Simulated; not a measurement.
Removal energies from the copernicium ion Cn4+, [Rn] 5f14 6d8, by Delta-SCF beside the eigenvalue of the level emptied. Method: scalar-relativistic Kohn-Sham, BLYP, spin-polarised, spherical densities, finite nucleus; Fermi nuclear charge, rms radius of each element as measured or else 0.836 A^(1/3) + 0.57 fm; computed with a radial shooting solver on a logarithmic mesh with Libxc functionals. Open shells are filled with parallel spins first.

6d: final configuration [Rn] 5f14 6d7; Delta-SCF (eV) 57.783; -eigenvalue (eV) 51.273
6p: final configuration [Hg] 5f14 6p5 6d8; Delta-SCF (eV) 115.04; -eigenvalue (eV) 107.18
5f: final configuration [Rn] 5f13 6d8; Delta-SCF (eV) 130.76; -eigenvalue (eV) 119.70
6s: final configuration [Xe] 4f14 5d10 5f14 6s1 6p6 6d8; Delta-SCF (eV) 191.52; -eigenvalue (eV) 182.54

Timing: 5 timed runs behind this took 0.47 to 0.48 s of wall time each (median 0.47 s), on one thread (processor not recorded).
